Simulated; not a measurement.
Relaxation of C$_{3}$H$_{7}$AlO (12 atoms, charge 0, multiplicity 1), to a largest force component of 0.015 eV/Å in at most 40 steps.

Computed with an electronic-structure code, RKS CAM-B3LYP-D4/6-31G.

```xyz
12
Properties=species:S:1:pos:R:3
C -1.493 -1.107 0.335
O -0.694 -0.468 -0.627
C 0.520 -0.215 -0.027
C 0.421 0.610 1.328
Al 0.936 -1.297 1.591
H -2.534 -1.209 -0.146
H -1.125 -2.052 0.646
H -1.652 -0.384 1.200
H 1.369 0.204 -0.665
H 1.173 1.322 1.463
H -0.667 0.784 1.547
H 0.735 -2.701 2.361
```

Question: Where does it end, and by what steps?

Answer: It converged. Limits of this set-up: no polarisation functions. After 11 steps the energy has fallen by 1.163 eV; H12 moved furthest, 1.03 Å.

```json
{"step": "0", "energy less start (eV)": "0.0000", "largest force component (eV/Å)": "4.484", "accepted": "yes"}
{"step": "1", "energy less start (eV)": "-0.8106", "largest force component (eV/Å)": "1.520", "accepted": "yes"}
{"step": "2", "energy less start (eV)": "-1.0231", "largest force component (eV/Å)": "0.435", "accepted": "yes"}
{"step": "3", "energy less start (eV)": "-1.0877", "largest force component (eV/Å)": "0.300", "accepted": "yes"}
{"step": "4", "energy less start (eV)": "-1.1203", "largest force component (eV/Å)": "0.296", "accepted": "yes"}
{"step": "5", "energy less start (eV)": "-1.1370", "largest force component (eV/Å)": "0.268", "accepted": "yes"}
{"step": "6", "energy less start (eV)": "-1.1473", "largest force component (eV/Å)": "0.162", "accepted": "yes"}
{"step": "7", "energy less start (eV)": "-1.1572", "largest force component (eV/Å)": "0.125", "accepted": "yes"}
{"step": "8", "energy less start (eV)": "-1.1610", "largest force component (eV/Å)": "0.073", "accepted": "yes"}
{"step": "9", "energy less start (eV)": "-1.1599", "largest force component (eV/Å)": "0.090", "accepted": "no"}
{"step": "10", "energy less start (eV)": "-1.1625", "largest force component (eV/Å)": "0.018", "accepted": "yes"}
{"step": "11", "energy less start (eV)": "-1.1625", "largest force component (eV/Å)": "0.014", "accepted": "yes"}
```

```xyz
12
Properties=species:S:1:pos:R:3
C -1.840 -1.009 0.101
O -0.733 -0.423 -0.587
C 0.486 -0.356 0.147
C 0.591 0.515 1.442
Al 1.159 -1.330 1.723
H -2.644 -1.118 -0.625
H -1.564 -2.003 0.493
H -2.194 -0.385 0.932
H 1.258 -0.087 -0.575
H 1.165 1.436 1.362
H -0.377 0.722 1.910
H 1.682 -2.476 2.682
```

Run time: 62 s on 1 thread of Arm Neoverse V1, on a shared host, peak memory 0.17 GiB.
